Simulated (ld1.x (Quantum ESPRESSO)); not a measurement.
carbon (C): excitation energies, all-electron against ultrasoft

ld1.x (Quantum ESPRESSO) 7.5 input, shortened:

```
&input
   title='C', zed=6., rel=1, dft='BLYP', iswitch=3,
   config='[He] 2s2 2p0.5 3d-2'
 /
 &inputp
   pseudotype=3, tm=.true., lloc=-1, rcloc=0.90,
   nlcc=.false.
 /
6
2S  1  0   2.00   0.00  1.00  1.20  0.0
2S  1  0   0.00  -1.70  1.00  1.20  0.0
2P  2  1   0.50   0.00  1.60  2.20  0.0
2P  2  1   0.00  -0.10  1.60  2.20  0.0
3D  3  2  -2.00  -0.10  1.25  1.70  0.0
3D  3  2  -2.00   2.20  1.25  1.70  0.0
 &test
   configts(1)='2s2 2p0.5'
 /
```

Energies are relative to the spin-unpolarised reference configuration 2s2 2p0.5; without spin polarisation the order of configurations can differ from experiment. Not all tests gave a result: 2 of 7 tests not solved or not reliable. Left out of the table: 2s1 2p3 (pseudo-atom not self-consistent, printed error +46 meV); 2s2 2p2.3 (pseudo-atom not self-consistent, printed error -3.3 meV). The frozen-core shift is the all-electron ΔE with the core orbitals held at their reference shape minus the fully relaxed ΔE.

Its overlap operator is not positive definite in a basis up to 400 Ry (lowest eigenvalue p -5.32, d -0.35), so the file is unfit for use: the generalised eigenproblem breaks down once the basis is large enough, and its test numbers describe a broken file.

| valence configuration | charge | ΔE all-electron (eV) | error AE − PS (meV) | frozen-core shift (meV) |
| --- | --- | --- | --- | --- |
| 2s2 2p2 | 0 | -21.062 | +93 | +0.9 |
| 2s2 2p1 | +1 | -10.233 | +148 | +0.3 |
| 2s2 2p0 | +2 | 13.942 | -139 | +0.6 |
| 2s1 2p2 | +1 | -1.589 | +254 | +0.5 |
| 2s2 2p1.5 | +0.5 | -17.120 | +190 | +0.7 |

Levels in the configuration 2s1 2p2:

```csv
level,all-electron (eV),pseudo (eV)
2s,-25.718,-25.723
2p,-17.067,-17.190
```

ld1.x printed “convergence not achieved” for 5 of the counted tests; their residual had stalled under 1e-8, short of the target of 1e-14.

The ghost test of this file was not conclusive.  The potential misses its own reference levels by up to 0.3 eV.

The run behind this took 4.4 s of wall time on one thread (processor not recorded).
